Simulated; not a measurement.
Tc(CF3)(CO)5 (TcC6O5F3): single points at one geometry.

```yaml
crystal:
  periodic: [false, false, false]
  atoms:
    - {symbol: Tc, position_ang: [0.012992, -0.001123, -0.442572]}
    - {symbol: C, position_ang: [-0.028941, 0.001299, 1.779289]}
    - {symbol: F, position_ang: [-0.621440, -1.119322, 2.301393]}
    - {symbol: F, position_ang: [-0.743851, 1.056663, 2.287004]}
    - {symbol: F, position_ang: [1.200512, 0.074942, 2.372558]}
    - {symbol: C, position_ang: [0.001935, 0.003677, -2.426692]}
    - {symbol: O, position_ang: [-0.010451, 0.007361, -3.584105]}
    - {symbol: C, position_ang: [2.004103, 0.006627, -0.342281]}
    - {symbol: O, position_ang: [3.153902, 0.009535, -0.263947]}
    - {symbol: C, position_ang: [-1.978728, -0.013575, -0.305347]}
    - {symbol: O, position_ang: [-3.126476, -0.021163, -0.200775]}
    - {symbol: C, position_ang: [0.015788, 1.991283, -0.327844]}
    - {symbol: O, position_ang: [0.022857, 3.140718, -0.244443]}
    - {symbol: C, position_ang: [0.038330, -1.993600, -0.339339]}
    - {symbol: O, position_ang: [0.059466, -3.143331, -0.262920]}
basis:
  gaussian: {orbitals: STO-3G, initial_orbitals: start.molden}
hamiltonian: {xc: hf}
scf: {omitted_lower_state_checks: [starts]}
output: {orbitals: {seedname: orbitals}}
```

The file start.molden holds the orbitals of an earlier run on this structure, at another level or in another basis.

```sh
$ dft run in.yaml --threads 4 --pin off --events-out ev --progress --plain --max-ram 9574MiB
```

It prints (some lines left out):

```
Functional definition: HF
1361 factors; integrals over basis functions are off by at most 6.0e-4 eV
mean field evaluation 1: about -40252.9107 eV, gradient 2.8e3 eV
mean field evaluation 2: about -51270.9804 eV, gradient 4.0e4 eV
mean field evaluation 4: about -96192.7519 eV, gradient 1.3e4 eV
mean field evaluation 8: about -133458.3054 eV, gradient 3.7e3 eV
mean field evaluation 16: about -137441.6201 eV, gradient 4.5e0 eV
mean field -137442.18893985 eV, -5050.9072818777 hartree, gradient 1.2e-5 eV, S^2 0.000000; 0 other end points of the search recorded, 0 dependent functions left out
reference -137442.18893985 eV, -5050.9072818777 hartree; 73, 73 occupied and 24, 24 virtual orbitals, 1361 factors
Total energy: -137442.18893985 eV, -5050.9072818777 hartree
Checks for a lower state left out: starts
```

It took 7 s on 4 threads of Intel Xeon on a shared host.

As the first input, with `gaussian: {orbitals: def2-SVP, initial_orbitals: start.molden}`, `correlation: {method: mp2}` and without the key `hamiltonian` (abridged; 16 s):

```
Functional definition: HF
mean field -26647.54950656 eV, -979.2793820081 hartree, gradient 2.5e-6 eV, S^2 0.000000
14 core orbitals not correlated: weight in the atoms' cores, before any rotation towards them, 1.000 or more for the frozen orbitals, at most 0.000 for the correlated occupied ones
second order -73.03678041 eV of doubles, -0.00000000 eV of singles
Total energy: -26720.58628696 eV, -981.9634341820 hartree
Checks for a lower state left out: starts
```

Geometry: PBE-D4/def2-SVP.

In the def2 sets Tc takes a core potential, while STO-3G treats all electrons; there is no spin–orbit coupling. Correlated methods freeze 14 core orbitals; core or outer-core shells of Tc are correlated, in sets that lack core-valence functions.
